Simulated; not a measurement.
Reaction (redistribution): `[GeH3][C]#[C][GeH3]` + `CNBO` → `CN[BH][GeH3]` + `OC#[C][GeH3]`

Program: an electronic-structure code. Geometries: PBE0-D4/def2-TZVP. ΔE: electronic, gas phase. CCSD(T)/CBS is the MP2 limit (def2-TZVPP, def2-QZVPP) plus CCSD(T) − MP2 in def2-TZVPP, frozen cores. Functionals use def2-TZVPP. B3LYP here is the variant with VWN-RPA as its local correlation; programs differ in this. For Ge outer-core shells are correlated without core-valence functions, which leaves a few kJ/mol of doubt a bond. Scalar relativity is left out up to krypton. One conformer a species, not always the lowest.

`[GeH3][C]#[C][GeH3]`:

```xyz
10

Ge    1.765   -1.171   -1.340
C     0.427   -0.284   -0.323
C    -0.427    0.283    0.325
Ge   -1.765    1.171    1.340
H     3.006   -1.361   -0.460
H     1.220   -2.532   -1.789
H     2.108   -0.309   -2.561
H    -1.108    1.810    2.569
H    -2.816    0.143    1.775
H    -2.411    2.250    0.464
```

`CNBO`:

Z-matrix (Å, degrees):
```
C
N 1 1.440
H 1 1.095 2 112.0
H 1 1.091 2 109.1 3 119.3
H 1 1.095 2 112.0 3 -121.5
B 2 1.395 1 126.3 3 -119.4
H 2 1.009 1 115.2 3 60.6
O 6 1.374 2 118.7 1 -180.0
H 6 1.203 2 119.7 1 0.0
H 8 0.957 6 112.4 2 -180.0
```

`CN[BH][GeH3]`:

Z-matrix (Å, degrees):
```
C
N 1 1.445
H 1 1.089 2 109.6
H 1 1.094 2 111.2 3 119.7
H 1 1.094 2 111.2 3 -119.7
B 2 1.383 1 129.4 3 0.2
H 2 1.010 1 113.1 3 -179.8
Ge 6 2.066 2 125.2 1 -0.0
H 6 1.200 2 116.7 1 -180.0
H 8 1.542 6 110.4 2 121.9
H 8 1.545 6 116.3 2 0.5
H 8 1.542 6 110.4 2 -120.9
```

`OC#[C][GeH3]`:

```xyz
8

O    -0.151   -1.806   -2.157
C    -0.083   -0.971   -1.164
C    -0.058   -0.149   -0.281
Ge   -0.017    1.130    1.104
H     0.318   -2.622   -1.942
H     0.900    0.619    2.225
H     0.526    2.459    0.560
H    -1.435    1.340    1.655
```

Is it downhill or uphill in electronic energy at CCSD(T)/CBS, and by how much? (Estimate.)

The calculation gave: Uphill: ΔE = +227.7 kJ/mol.

What do these levels give: r2SCAN-D4, PBE0-D4, ωB97M-V, PBE, PBE0, B3LYP, HF/def2-TZVPP, MP2/def2-TZVPP, CCSD(T)/def2-TZVPP, HF/def2-QZVPP, SCS-MP2/def2-QZVPP, MP2/CBS(def2)? (An estimate is asked.)

The program gave: r2SCAN-D4 214.8, PBE0-D4 205.6, ωB97M-V 222.2, PBE 197.9, PBE0 206.9, B3LYP 219.2, HF/def2-TZVPP 246.6, MP2/def2-TZVPP 239.2, CCSD(T)/def2-TZVPP 230.0, HF/def2-QZVPP 247.8, SCS-MP2/def2-QZVPP 239.9, MP2/CBS(def2) 236.9 kJ/mol.

Largest T1 diagnostic among the species: 0.013.

In def2-TZVPP, CCSD(T) changes the Hartree–Fock value by −16.6 kJ/mol (the triples alone add −2.4 kJ/mol) and MP2 changes it by −7.4 kJ/mol. From PBE to PBE0 (25 % exact exchange), in def2-TZVPP and without D4, ΔE moves by +9.0 kJ/mol.

Wall-clock times of runs on species here (8 to 12 atoms): PBE0-D4/def2-TZVPP single point (4 runs), 1.1 to 4.2 s each; r2SCAN-D4/def2-TZVPP single point (4 runs), 1.7 to 5.5 s each; wB97M-V/def2-TZVPP single point (4 runs), 3.6 to 15 s each; MP2/def2-QZVPP single point (4 runs), 7.5 to 29 s each; PBE0-D4/def2-TZVP vibrational analysis (3 runs), 44 s to 2.3 min each; CCSD(T)/def2-TZVPP single point (4 runs), 25 s to 3 min each. They ran on 2 to 4 threads of various AMD EPYC, Arm Neoverse and Intel Xeon processors. The hosts were shared, so the times are rough. The program was a development build.
